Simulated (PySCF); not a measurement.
The same groups moved round the core (propene cyano+silyl). All species are isolated molecules in the gas phase. One relaxed conformer stands for each flexible species; it need not be the lowest. Strings in code marks are SMILES.

Method: B3LYP-D3(BJ)/def2-TZVP (PySCF). All candidates: neutral, multiplicity 1. B3LYP has the VWN-RPA correlation part, as in Gaussian. Delta-SCF ions had no search for a lower state. Excitations are Tamm–Dancoff values on a coarser integration grid. The basis has no diffuse functions, so Rydberg states are missing or too high.

The T1 excitation (TDA) is 3.60 eV and the HOMO comes out as -7.83 eV. The vertical ionisation energy (Delta-SCF) is 9.93 eV.

Q: Identify which member has these values.
(A) `C/C([SiH3])=C\C#N`
(B) `N#C/C=C\C[SiH3]`
(C) `N#CC/C=C\[SiH3]`
(D) `N#CC/C=C/[SiH3]`

A: A, `C/C([SiH3])=C\C#N`. The others give `N#CC/C=C\[SiH3]`: 4.27 eV, -8.06 eV, 10.20 eV; `N#CC/C=C/[SiH3]`: 4.32 eV, -8.07 eV, 10.20 eV; `N#C/C=C\C[SiH3]`: 3.62 eV, -7.50 eV, 9.60 eV
